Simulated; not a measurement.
`C[CH](Cl)[ZnH]`, charge 0, multiplicity 1.

Task: Give a relaxed structure at PBE0-D4/def2-TZVP. (Best estimate.)

Result: The calculation gave: 
```xyz
9

C    -1.077   -0.474   -0.087
C     0.030    0.517    0.191
Cl    0.378    0.554    1.983
Zn    1.824    0.168   -0.525
H    -1.984   -0.237    0.478
H    -1.327   -0.451   -1.153
H    -0.786   -1.496    0.165
H    -0.309    1.530   -0.030
H     3.252   -0.111   -1.022
```
This is one stationary point; other conformers may exist.

Wall time of a run on this molecule (9 atoms): PBE0-D4/def2-TZVP relaxation, 26 s. It ran on 4 threads of Arm Neoverse V1. The host was shared, and the program was a development build.
